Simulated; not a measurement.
Reactions of BGeH$_{5}$O$_{3}$, SMILES `OB(O)[O][GeH3]`.

Isolated molecules relaxed with PBE0-D4/def2-TZVP; ΔE leaves out vibrations. CCSD(T)/CBS is the MP2 limit (def2-TZVPP, def2-QZVPP) plus CCSD(T) − MP2 in def2-TZVPP, frozen cores. This one scheme is used for every species. Elements past krypton have def2 core potentials. For Ge, Se, Te outer-core shells are correlated without core-valence functions, which leaves a few kJ/mol of doubt a bond. Scalar relativity is left out up to krypton. One conformer a species, not always the lowest.

Q: Order these by ΔE at CCSD(T)/CBS, lowest first. (Estimate.)
A. `OB(O)[O][GeH3]` + `[SiH3][TeH]` → `OB(O)[Te][SiH3]` + `[OH][GeH3]`
B. `OB(O)[O][GeH3]` + `C[SiH2][Te][SiH3]` → `C[SiH2][Te]B(O)O` + `[SiH3][O][GeH3]`
C. `OB(O)[O][GeH3]` + `FC(F)(F)[SiH3]` → `OB(O)[SiH3]` + `FC(F)(F)[O][GeH3]`
D. `OB(O)[O][GeH3]` + `CNC` → `C[N](C)[GeH3]` + `OB(O)O`
E. `OB(O)[O][GeH3]` + `[GeH3][SeH]` → `[GeH3][Se][GeH3]` + `OB(O)O`
F. `OB(O)[O][GeH3]` + `CCO` → `CCOB(O)O` + `[OH][GeH3]`
G. `OB(O)[O][GeH3]` + H₂S → `[SH][GeH3]` + `OB(O)O`
H. `OB(O)[O][GeH3]` + `FC(F)(F)[SeH]` → `OB(O)[Se]C(F)(F)F` + `[OH][GeH3]`

A: E (-36.2 kJ/mol), G (-14.2 kJ/mol), F (+6.7 kJ/mol), D (+27.8 kJ/mol), B (+56.1 kJ/mol), H (+75.5 kJ/mol), A (+91.7 kJ/mol), C (+146.4 kJ/mol).

Largest T1 diagnostic: 0.014, for `OB(O)[SiH3]`.

Wall times of runs on species here (3 to 13 atoms): PBE0-D4/def2-TZVPP single point (21 runs), 0.25 to 6.5 s each on 2 to 4 threads, plus one NVIDIA H100 GPU for 3 of the runs; PBE0-D4/def2-TZVP vibrational analysis (17 runs), 2.9 s to 3.4 min each on 2 to 4 threads. They ran on various AMD EPYC, Arm Neoverse and Intel Xeon processors (where recorded). Some hosts and some GPUs were shared with other jobs. The program was a development build.
